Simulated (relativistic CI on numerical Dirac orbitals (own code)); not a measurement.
## Forbidden lines of Es⁷⁰⁺

Computed by Dirac-Coulomb-Breit CI, orbitals from a KLI potential per configuration, QED by a radiative potential, unscaled Slater integrals (own radial code, finite nucleus).

CI space (outside the closed core [Ar]): 3d¹⁰4s, 3d¹⁰4p, 3d¹⁰4d, 3d¹⁰4f, 3d¹⁰5s, 3d¹⁰5p, 3d¹⁰5d, 3d¹⁰5f, 3d¹⁰5g, 3d⁹4p², 3d⁹4s², 3d⁸4s4p², 3d¹⁰6s, 3d⁹4p4d, 3d¹⁰6p, 3d¹⁰6d. Levels of other configurations are missing.

```
λ vac (Å)                 Lower                  Upper  Type   A (s⁻¹)  E lower (10³ cm⁻¹)  E upper (10³ cm⁻¹)
   2.8328     3d¹⁰4p ²P°1/2 [2]    3d⁹4p4d ⁴F°5/2 [77]    E2  4.13e+10              1355.0             36655.5
   3.0000     3d¹⁰4p ²P°3/2 [3]   3d⁹4p4d ²P°3/2 [117]    E2  1.83e+11              5248.9             38581.9
   3.0072     3d¹⁰4p ²P°3/2 [3]   3d⁹4p4d ²P°1/2 [113]    E2  1.63e+11              5248.9             38502.7
   3.0124     3d¹⁰4p ²P°1/2 [2]    3d⁹4p4d ²F°5/2 [57]    E2  2.23e+11              1355.0             34550.8
   3.0138     3d¹⁰4p ²P°1/2 [2]    3d⁹4p4d ²P°3/2 [55]    E2  2.33e+11              1355.0             34535.4
   3.0151     3d¹⁰4p ²P°3/2 [3]   3d⁹4p4d ²P°1/2 [110]    E2  8.18e+10              5248.9             38414.9
   3.0168     3d¹⁰4p ²P°3/2 [3]   3d⁹4p4d ²D°5/2 [108]    E2  1.52e+11              5248.9             38396.6
   3.0217     3d¹⁰4p ²P°3/2 [3]   3d⁹4p4d ²F°7/2 [106]    E2  1.10e+11              5248.9             38343.3
   3.1003     3d¹⁰4p ²P°1/2 [2]    3d⁹4p4d ⁴F°5/2 [37]    E2  3.58e+10              1355.0             33609.7
   3.1042     3d¹⁰4p ²P°1/2 [2]    3d⁹4p4d ⁴D°3/2 [35]    E2  2.24e+10              1355.0             33569.6
   3.1073     3d¹⁰4p ²P°1/2 [2]    3d⁹4p4d ⁴P°1/2 [34]    M1  1.33e+09              1355.0             33536.9
   3.2768     3d¹⁰4p ²P°1/2 [2]      3d⁹4p² ²D5/2 [31]    M2  1.12e+08              1355.0             31872.7
   3.2788     3d¹⁰4p ²P°3/2 [3]      3d⁹4p² ²F7/2 [62]    M2  2.54e+08              5248.9             35748.3
   3.2820     3d¹⁰4p ²P°1/2 [2]      3d⁹4p² ²F5/2 [28]    M2  1.88e+08              1355.0             31823.9
   3.5763      3d¹⁰4s ²S1/2 [1]      3d⁹4p² ²D5/2 [21]    E2  2.94e+08                 0.0             27961.7
   3.6502      3d¹⁰4s ²S1/2 [1]      3d⁹4s² ²D3/2 [18]    E2  5.04e+10                 0.0             27395.9
   3.7693     3d¹⁰4p ²P°3/2 [3]      3d⁹4p² ⁴D7/2 [26]    M2  7.18e+07              5248.9             31778.8
   3.9603      3d¹⁰4s ²S1/2 [1]      3d⁹4s² ²D5/2 [17]    E2  4.33e+10                 0.0             25250.7
   25.192     3d⁹4p² ⁴D7/2 [26]      3d⁹4p² ²F7/2 [62]    M1  2.74e+08             31778.8             35748.3
   25.196     3d⁹4p² ⁴D7/2 [26]      3d⁹4p² ⁴F9/2 [61]    M1  3.71e+08             31778.8             35747.6
   25.329     3d⁹4p² ⁴F5/2 [44]      3d⁹4p² ²F7/2 [98]    M1  5.44e+08             33960.1             37908.1
   25.482     3d⁹4p² ²F5/2 [28]      3d⁹4p² ²F7/2 [62]    M1  4.25e+08             31823.9             35748.3
   25.499     3d⁹4p² ²G7/2 [45]      3d⁹4p² ²F7/2 [98]    M1  4.27e+08             33986.4             37908.1
   25.565     3d⁹4p² ²G9/2 [29]      3d⁹4p² ⁴F9/2 [61]    M1  4.00e+08             31836.0             35747.6
   25.892     3d⁹4p² ²D5/2 [21]      3d⁹4p² ²F5/2 [28]    M1  5.74e+08             27961.7             31823.9
   25.929     3d⁹4p² ²F7/2 [33]      3d⁹4p² ⁴F9/2 [61]    M1  2.10e+08             31890.9             35747.6
   26.199     3d⁹4p² ²D5/2 [21]      3d⁹4p² ⁴D7/2 [26]    M1  5.80e+08             27961.7             31778.8
   26.411   3d⁹4p4d ²H°9/2 [75]  3d⁹4p4d ²H°11/2 [134]    M1  4.91e+08             36640.9             40427.1
   26.446   3d⁹4p4d ²G°9/2 [58]  3d⁹4p4d ⁴G°11/2 [105]    M1  4.12e+08             34558.7             38340.0
   26.637  3d⁹4p4d ²H°11/2 [52]  3d⁹4p4d ⁴H°13/2 [101]    M1  4.81e+08             34488.0             38242.2
```

Terms are leading LS components. Brackets give the number of a level in order of energy, since labels repeat. The list gives strong lines, with weight on those to low levels, among the lowest 147 of 358 levels, so that lines to higher ones, which can be the strongest, are missing. Levels whose partners in the same complex of configurations lie outside the list can be far off, and so can their lines. Rates are taken at the computed energies, electric ones in the length gauge.

At this charge energies of transitions that change n are usually good to better than 1 %, and those within a shell (Δn = 0) to a few per cent.

LS names give the leading component of a level, which can be under half, so a name can repeat, a term be missing and a line seem to break the LS rules.

The calculation behind this took 0.55 s on one thread (processor not recorded).
